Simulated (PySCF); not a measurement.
BaF, charge +2, doublet, geometry from GFN2-xTB of the parent state (such geometries of metal compounds can be far from the true shape) (a state made from the parent by changing its charge; the spin is typed, not shown lowest) (core potentials on Ba).

Here is a job for PySCF.
```python
from pyscf import gto, scf, dft

mol = gto.M(
    atom='''
Ba   -0.000000   -0.000000   -0.274013
F     0.000000    0.000000    1.704968
''',
    basis='def2-sv(p)',
    ecp={'Ba': 'def2-sv(p)'},
    charge=2,
    spin=1,
    verbose=4,
)

mf = dft.UKS(mol)
mf.xc = 'camb3lyp'
mf.kernel()
```

**Question.** What does this run give for the Mulliken (on the basis functions themselves) charges in atom order, total energy, <S^2>?

**Answer.** 
```yaml
Mulliken (on the basis functions themselves) charges in atom order: Ba1 1.87, F2 0.13
total_energy: -124.3957 Eh
"<S^2>": 0.752
```

These values belong to the state on which the SCF converged, which isn't shown to be the lowest.
